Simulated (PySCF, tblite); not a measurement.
Isomers of C2H10OSi4. Level: GFN2-xTB in tblite, geometry and Hessian alike; calculated harmonic values, unscaled, isolated species. Against measured fundamentals such values can be off by several per cent, at times by over 20. Modes of hydrogen on silicon can be 10 to 20 % off. One conformer each.

Electronic energies: PBE0/pcSseg-1 single points on the GFN2-xTB geometries (PySCF, gas phase).

```
                           SMILES  electronic energy, lowest = 0 (kJ/mol)
  C=C[Si@@H]1O[SiH2][SiH2][SiH2]1                                     0.0
     C#C[SiH2][SiH2]O[SiH2][SiH3]                                   180.7
  C#C[Si@@H]([SiH3])O[SiH2][SiH3]                                   167.0
C[Si@H]1[SiH2][Si@@H](C=O)[SiH2]1                                   168.4
```

Problem. How do GFN2-xTB zero-point energies change the relative energies?

Solution. 
```csv
SMILES,ZPE (kJ/mol),of it from modes above 1550 cm⁻¹,electronic (kJ/mol),"with ZPE, lowest = 0 (kJ/mol)",lowest mode (cm⁻¹),rings
C=C[Si@@H]1O[SiH2][SiH2][SiH2]1,270.9,156.0,0.0,0.0,35,1
C#C[Si@@H]([SiH3])O[SiH2][SiH3],249.5,151.7,167.0,145.6,9i,0
C[Si@H]1[SiH2][Si@@H](C=O)[SiH2]1,270.2,157.8,168.4,167.7,48,1
C#C[SiH2][SiH2]O[SiH2][SiH3],250.6,151.1,180.7,160.4,19,0
```

The zero-point energies span 21.4 kJ/mol, from `C#C[Si@@H]([SiH3])O[SiH2][SiH3]` to `C=C[Si@@H]1O[SiH2][SiH2][SiH2]1`. Slightly imaginary modes are left out of the zero-point energy: `C#C[Si@@H]([SiH3])O[SiH2][SiH3]` 8.8i cm⁻¹. The lowest isomer stays, but the order above it changes.

Problem. And how do the electronic energies of GFN2-xTB itself compare?

Solution. `C=C[Si@@H]1O[SiH2][SiH2][SiH2]1` 0.0; `C#C[Si@@H]([SiH3])O[SiH2][SiH3]` 34.8; `C[Si@H]1[SiH2][Si@@H](C=O)[SiH2]1` 362.6; `C#C[SiH2][SiH2]O[SiH2][SiH3]` 26.8 kJ/mol, lowest = 0. Against the energies above, taken from the same isomer `C=C[Si@@H]1O[SiH2][SiH2][SiH2]1`, the largest difference is 194.2 kJ/mol.

Wall time of the runs with 17 atoms in the input: PBE0/pcSseg-1 NMR shielding in PySCF (4 runs), 31 to 83 s each. They ran on one thread of Arm Neoverse N1 or Arm Neoverse V1. Each time covers all that its run computed. The hosts were shared, so the times are rough.
